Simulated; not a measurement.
Results of a calculation; reference values are marked as such.
Species: Pd35+. Configuration: [Ne] 3s1. Level of theory: scalar-relativistic Kohn-Sham, revPBE, spin-unpolarised, spherical densities, finite nucleus; Fermi nuclear charge, rms radius 4.5318 fm (a radial shooting solver on a logarithmic mesh with Libxc functionals).

Unscreened Slater integrals over Kohn-Sham orbitals (hartree).

integral,value
"F0(3s,3s)",2.7388
"F0(3s,2p)",3.5844
"G1(3s,2p)",0.37650
"F0(3s,2s)",3.5042
"G0(3s,2s)",0.29956
"F0(3s,1s)",4.1072
"G0(3s,1s)",0.21196
"F0(2p,2p)",7.7162
"F2(2p,2p)",3.6719
"F0(2p,2s)",7.0658
"G1(2p,2s)",4.0095
"F0(2p,1s)",10.485
"G1(2p,1s)",1.9659
"F0(2s,2s)",6.6557
"F0(2s,1s)",9.3589
"G0(2s,1s)",0.92132
"F0(1s,1s)",29.621

The run behind this needed 0.05 s of wall time on one thread (processor not recorded).
